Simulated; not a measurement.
Reaction (redistribution): `[SiH3]B([SiH3])[SiH3]` + `CB(C)C=S` → `[SiH3]B([SiH3])C=S` + `CB(C)[SiH3]`

Calculated with an electronic-structure code (gas phase, PBE0-D4/def2-TZVP geometries, no zero-point term in ΔE). CCSD(T)/CBS adds triple-zeta CCSD(T) − MP2 to the extrapolated MP2 energy (def2 sets, frozen cores). Functionals use def2-TZVPP. B3LYP here is the variant with VWN-RPA as its local correlation; programs differ in this. Each species was taken in one conformer, which may not be the lowest. Close contacts that the SMILES don't draw, and that count in the energies: S···B 2.16 Å in `[SiH3]B([SiH3])C=S`.

```
        level  ΔE (eV)
      PBE0-D4    -0.30
       r2SCAN    -0.31
        B3LYP    -0.16
HF/def2-TZVPP     0.24
```

Task: What does CCSD(T)/CBS give? (Best estimate.)

Result: The calculation gave: -0.17 eV. The listed levels differ from it by -0.13, -0.14, 0.01, 0.41 eV.

Largest T1 diagnostic among the species: 0.021, so the coupled-cluster value is less sure than usual.

The D4 term adds −0.03 eV with B3LYP and −0.02 eV with PBE0; it sums over pairs of atoms, weighted by their polarisabilities, and B3LYP, whose exchange is more repulsive, gets the larger term. In def2-TZVPP, CCSD(T) changes the Hartree–Fock value by −0.40 eV (the triples alone add −0.10 eV) and MP2 changes it by −0.52 eV. From PBE to PBE0 (25 % exact exchange), in def2-TZVPP and without D4, ΔE moves by +0.09 eV.

CCSD(T)/CBS has its own doubt, a few kJ/mol and more with outer-core shells, so smaller differences from it don't rank the levels.

Wall times of runs on species here (12 to 13 atoms): PBE0-D4/def2-TZVPP single point (4 runs), 2.2 to 4.7 s each; PBE0-D4/def2-TZVP relaxation (4 runs), 44 s to 3.9 min each; PBE0-D4/def2-TZVP vibrational analysis (2 runs), 1.8 to 2.3 min each; CCSD(T)/def2-TZVPP single point (4 runs), 86 s to 3.4 min each. They ran on 4 threads of Arm Neoverse V1 or Arm Neoverse V2. The hosts were shared, so the times are rough. The program was a development build.
